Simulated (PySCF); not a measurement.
**Vertical excitation energies**

Species: Pd(AsH3)2(CO)2, C₂H₆As₂O₂Pd (singlet state).
SMILES: `[O+]#[C-]->[Pd](<-[AsH3])(<-[AsH3])<-[C-]#[O+]`

Method: TDDFT CAM-B3LYP/def2-SVPD, vertical, gas phase, core orbitals frozen in the response, def2 core potentials past Kr (PySCF 2.14.0, density-fitted response routines). Geometry: PBE0-D3(BJ)/def2-SVP; no solvent, vibrations or thermal averaging. Spin–orbit coupling is left out.

Predict the UV-vis stick spectrum at this level.

```tsv
state	E (eV)	ν̃ (cm⁻¹)	f	main configurations (H = HOMO, L = LUMO)
S1	4.24	34230	0.040	H→L (72%), H-1→L (15%)
S2	4.54	36620	0.0009	H-2→L (85%)
S3	4.55	36710	0.018	H-1→L (49%), H→L+1 (16%), H→L (9%)
S4	4.81	38770	0.122	H-1→L+1 (46%), H→L+1 (22%), H-1→L+2 (11%)
S5	4.92	39660	0.136	H→L+1 (34%), H-1→L (22%), H-1→L+1 (20%)
S6	5.03	40590	0.0052	H-2→L+1 (57%), H→L+3 (12%), H-2→L+2 (12%)
S7	5.19	41880	0.0011	H→L+4 (51%), H-1→L+4 (21%), H→L+3 (13%)
S8	5.24	42240	0.0006	H-1→L+3 (52%), H→L+3 (19%), H→L+4 (10%)
S9	5.29	42660	0.0056	H-1→L+3 (37%), H→L+4 (23%), H→L+3 (22%)
S10	5.51	44480	0.011	H-2→L+4 (24%), H-1→L+2 (20%), H→L+2 (15%)
```

Triplets (Tamm–Dancoff): T1 3.88 eV, H→L (81%), H-1→L (8%); T2 3.98 eV, H-1→L (73%); T3 4.19 eV, H-2→L (88%); T4 4.25 eV, H→L+1 (47%), H→L+2 (12%), H→L+5 (10%).

The lowest singlet lies at 4.24 eV (292 nm, ultraviolet) and is of moderate strength; its leading configuration is HOMO→LUMO (72%). The most intense listed level is S5 at 4.92 eV (252 nm, f = 0.136), 0.67 eV above S1. For S1 the Löwdin share of palladium is 55% in HOMO and 24% in LUMO; for S5 the Löwdin share of palladium is 55% in HOMO and 20% in LUMO+1. Of the 10 states listed, 5 reach f = 0.01 and none stays under 0.0005. Weighted by f, the mean energy of these states is 4.81 eV. The vertical ionisation energy (ΔSCF) is 7.95 eV, 2.44 eV above S10. Singlets were solved by full linear response, triplets in the Tamm–Dancoff approximation.

Cost: the TDDFT CAM-B3LYP/def2-SVPD run behind this (13 atoms in its input) needed 4.3 min on one thread of AMD EPYC 9B45, with a peak memory of 1.7 GiB. The host was shared with other jobs, which can slow a run.
